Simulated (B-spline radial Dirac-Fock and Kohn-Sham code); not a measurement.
## X-ray scattering factor of Ac⁵⁶⁺

System: the Ac⁵⁶⁺ ion, 1s2 2s2 2p6 3s2 3p6 3d10 4s2 4p3.

The computed values come from a radial finite-basis atomic code: relativistic Hartree-Fock (Dirac-Fock) wave functions, averaged over the configuration. f₀ is the Fourier transform of the spherical electron density, S the Waller-Hartree incoherent function, and s = sin θ/λ.

```
s (Å⁻¹)      f₀       S
      0  33.000   0.000
   0.05  32.981   0.020
    0.1  32.925   0.079
   0.15  32.832   0.176
    0.2  32.702   0.310
   0.25  32.536   0.481
    0.3  32.336   0.685
   0.35  32.103   0.920
    0.4  31.837   1.185
   0.45  31.542   1.476
    0.5  31.218   1.790
    0.6  30.492   2.476
    0.7  29.676   3.220
    0.8  28.788   4.000
    0.9  27.846   4.797
      1  26.866   5.596
    1.1  25.864   6.385
    1.2  24.855   7.156
    1.4  22.866   8.625
    1.6  20.974   9.990
    1.8  19.221  11.255
      2  17.624  12.429
    2.5  14.263  15.029
      3  11.612  17.246
    3.5   9.506  19.176
      4   7.891  20.875
      5   5.906  23.652
      6   4.942  25.700
```

f₀ starts at the number of electrons, 33, and has fallen to half at s ≈ 2.17 Å⁻¹. The sum of ⟨r²⟩ over the electrons is 1.021 bohr².
